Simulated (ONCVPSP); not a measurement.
How hard is this californium ONCV potential?

ONCVPSP 4.0.1 input, shortened (lines: element, Z, core and valence counts, functional; n l f; lmax; l rc ep ncon nbas qcut; lloc lpopt rc5 dvloc0; l nproj debl; icmod fcfact rcfact), PBE, scalar-relativistic:

```
  Cf 98.00   13    5        4      upf
    1    0    2.00
    2    0    2.00
    2    1    6.00
    3    0    2.00
    3    1    6.00
    3    2   10.00
    4    0    2.00
    4    1    6.00
    4    2   10.00
    4    3   14.00
    5    0    2.00
    5    1    6.00
    5    2   10.00
    5    3    9.50
    6    0    2.00
    6    1    6.00
    6    2    0.50
    7    0    2.00
    3
    0    2.35    0.00    4    9    6.70
    1    1.55    0.00    4    8    4.30
    2    3.05    0.00    4    9    3.30
    3    1.35    0.00    4    9   14.50
    3    5    1.35    0.00
    0    2    3.90
    1    2    2.60
    2    1    3.60
    3    0    1.00
    3    2.25    1.60
```

Question: For each optimised wave give the share of its norm inside rc, the residual kinetic energy above qcut (Ha) and the cutoffs (Ha) for errors of 10, 1, 0.1 and 0.01 mHa per electron.

Answer:

```
         wave  norm inside rc  residual KE  10 mHa  1 mHa  0.1 mHa  0.01 mHa
           6s           0.983      7.2e-09     9.1   12.6     15.2      17.4
           7s           0.106      1.7e-08     7.0   11.6     14.9      17.5
           6p           0.476      2.2e-02    13.6   72.3     86.5     113.6
p projector 2           0.072      1.5e-02    10.6   31.0    101.8     119.6
           6d           0.489      4.2e-04     3.6    5.1     12.5      31.5
           5f           0.715      5.0e-08    58.4   70.7     80.5      88.7
```

The occupied waves need 72 Ha and 87 Ha for 1 and 0.1 mHa. Note: ghosts flagged at negative energy: s at -319.6 eV, p at -48.8 eV, d at -48.7 eV; no localised positive-energy state flagged. A true bound ghost makes a file unfit for plane-wave use. 2 of 4 tests not solved or not reliable.

The ONCVPSP run behind this took 6.1 s on one thread (processor not recorded).
